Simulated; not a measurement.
Reactions of `O[SiH2][CH2][GeH2][OH]`.

Isolated molecules relaxed with PBE0-D4/def2-TZVP; ΔE leaves out vibrations. CCSD(T)/CBS is the MP2 limit (def2-TZVPP, def2-QZVPP) plus CCSD(T) − MP2 in def2-TZVPP, frozen cores. This one scheme is used for every species. No spin–orbit coupling; open shells (•) take unrestricted orbitals. def2 core potentials past Kr. For Br, Ge, Te outer-core shells are correlated without core-valence functions, which leaves a few kJ/mol of doubt a bond. Scalar relativity is left out up to krypton. One conformer a species, not always the lowest.

```csv
reaction,CCSD/CBS(def2) (kJ/mol)
`O[SiH2][CH2][GeH2][OH]` + `[OH][GeH2][NH][SiH3]` → `O[SiH2]N[SiH3]` + `[OH][GeH2][CH2][GeH2][OH]`,-33
`O[SiH2][CH2][GeH2][OH]` + H₂O → `OC[SiH2]O` + `[OH][GeH3]`,141
`O[SiH2][CH2][GeH2][OH]` + `O[SiH2][O][GeH3]` → `O[SiH2][O][GeH2][OH]` + `O[SiH2][CH2][GeH3]`,4
`O[SiH2][CH2][GeH2][OH]` + `N=C(O)Br` → `N=[C](O)[GeH2][OH]` + `O[SiH2]CBr`,19
`O[SiH2][CH2][GeH2][OH]` + `Cl[SiH2][ZnH]` → `O[SiH2][SiH2][ZnH]` + `[OH][GeH2][CH2]Cl`,194
`O[SiH2][CH2][GeH2][OH]` + `C=C[SiH2]O` → `C=C[SiH](O)[GeH2][OH]` + `C[SiH2]O`,7
`O[SiH2][CH2][GeH2][OH]` → `[CH2][SiH2]O`• + `[OH][GeH2]`•,367
`O[SiH2][CH2][GeH2][OH]` + `[SiH3][TeH]` → `[OH][GeH2][SiH3]` + `O[SiH2]C[TeH]`,93
`O[SiH2][CH2][GeH2][OH]` + `N=CO` → `N=[C](O)[GeH2][OH]` + `C[SiH2]O`,40
`O[SiH2][CH2][GeH2][OH]` + `O[SiH3]` → `[OH][GeH2][O][SiH3]` + `C[SiH2]O`,-42
```

Task: Give the CCSD(T)/CBS values in the same order. (Best estimate.)

Result: The calculation gave: -32, 144, 5, 21, 191, 7, 378, 92, 40, -39 kJ/mol.

Largest T1 diagnostic: 0.015, for `[OH][GeH2]`•.

Wall times of runs on species here (3 to 14 atoms): PBE0-D4/def2-TZVPP single point (27 runs), 0.2 to 14 s each on 2 to 4 threads, plus one NVIDIA H100 GPU for 3 of the runs; PBE0-D4/def2-TZVP vibrational analysis (18 runs), 0.8 s to 4.9 min each on 2 to 4 threads. They ran on various AMD EPYC, Arm Neoverse and Intel Xeon processors (where recorded). Some hosts and some GPUs were shared, and the program was a development build.
